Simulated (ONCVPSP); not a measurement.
## LDA (Perdew-Wang 92) ONCV dataset for Am (Z = 95), scalar-relativistic all-electron reference.

```json
{
 "Element": "americium (Am)",
 "Generator": "ONCVPSP 4.0.1",
 "Type": "optimised norm-conserving Vanderbilt (ONCV)",
 "Functional": "LDA (Perdew-Wang 92)",
 "Relativity": "scalar-relativistic",
 "Frozen core": "[Xe] 4f14 5d10 5f7",
 "Valence charge": "10",
 "Reference configuration": "6s2 6p6 7s2",
 "Partial waves": "6s+7s: rc 2.40 bohr, ncon 3, nbas 7, qcut 4.7 1/bohr, 3 projectors, debl 1.9 Ha; 6p: rc 2.85 bohr, ncon 5, nbas 8, qcut 5 1/bohr, 1 projector; d scattering state at 0.23 Ha: rc 2.40 bohr, ncon 3, nbas 7, qcut 4.7 1/bohr, local",
 "Local potential": "the d channel",
 "Core correction": "Teter function, fcfact 4.25, rcfact 1.15"
}
```

In the d channel the program set the typed energies aside and used 0.050 Ha.

All-electron outer shells of the reference configuration (LDA (PZ), scalar-relativistic, ld1.x):

| shell | level (eV) | outermost node (bohr) | outermost maximum (bohr) |
| --- | --- | --- | --- |
| 6p | -23.03 | 0.83 | 1.52 |
| 7s | -4.07 | 1.66 | 3.39 |
| 5f | -2.68 | 0.41 | 0.96 |

Estimate the cutoffs (Ha) at which the residual kinetic energy of the hardest occupied pseudo-wave falls to 1 and 0.1 mHa per electron.

6.9 Ha and 9.4 Ha.

What does a ghost test show?

No bound ghost flagged; no localised positive-energy state flagged.

Tests: 6s2 6p6 7s1; 6s2 6p6 7s0; 6s2 6p6 7s1.5; 6s2 6p6 6d0.5 7s1.5. Which has the largest error in its energy relative to the reference configuration, and how large is it?

6s2 6p6 7s0, with -45 meV (all-electron minus pseudo) on +18.77 eV.

Run time: the ONCVPSP run behind this took 4.2 s of wall time on one thread (processor not recorded).
